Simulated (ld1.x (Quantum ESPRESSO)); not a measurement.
## Th: TM pseudisation with PBE, scalar-relativistic reference atom.

```
Element                 : Th (Z = 90)
Generator               : ld1.x (Quantum ESPRESSO) 7.5
Type                    : norm-conserving Troullier–Martins (Kleinman–Bylander form)
Functional              : PBE
Relativity              : scalar-relativistic
Frozen core             : [Xe] 4f14 5d10
Valence charge          : 12
Reference configuration : 5f0 6s2 6p6 6d2 7s1 7p1
Partial waves           : 6s (bound): rc 2.40 bohr; 6p (bound): rc 2.45 bohr; 6d (bound): rc 3.00 bohr; 5f (bound, empty): rc 1.75 bohr
Local potential         : all-electron potential smoothed inside 2.55 bohr (lloc = -1)
Core correction         : none
```

Occupied shells without a wave of their own: 7p, 7s. They enter only through the test configuration that unscreens the potential.

All-electron outer shells of the reference configuration (PBE, scalar-relativistic, ld1.x):

```
shell  level (eV)  outermost node (bohr)  outermost maximum (bohr)
   5p     -191.90                   0.42                      0.73
   5d      -92.23                   0.44                      0.83
   6s      -47.22                   0.81                      1.42
   6p      -24.64                   0.93                      1.67
   7s       -5.21                   1.81                      3.49
   5f       -5.10                   0.46                      1.15
   6d       -4.11                   1.12                      2.40
   7p       -1.86                   2.26                      4.77
```

Calculated quality:

```json
{"Cutoffs needed": "30 Ry and 40 Ry (the cutoffs (Ry, on a coarse ladder) from which the occupation-weighted sum of valence levels, in a spherical-Bessel basis at the reference potential, stays within 10 and 1 mRy of its value at 400 Ry) The cutoffs count occupied waves only; the empty 5f level needs 80 Ry at the loose tolerance.", "Ghost test": "no extra level below or beside the all-electron valence levels (s, p, d, f tested) (spherical-Bessel basis up to 400 Ry, 20 bohr box)", "Largest excitation error": "-56 meV (all-electron minus pseudo) for 5f0 6s2 6p6 6d1 7s0 7p0, out of 7 test configurations"}
```

Generation and tests took about 2 s on one core of a shared server CPU.
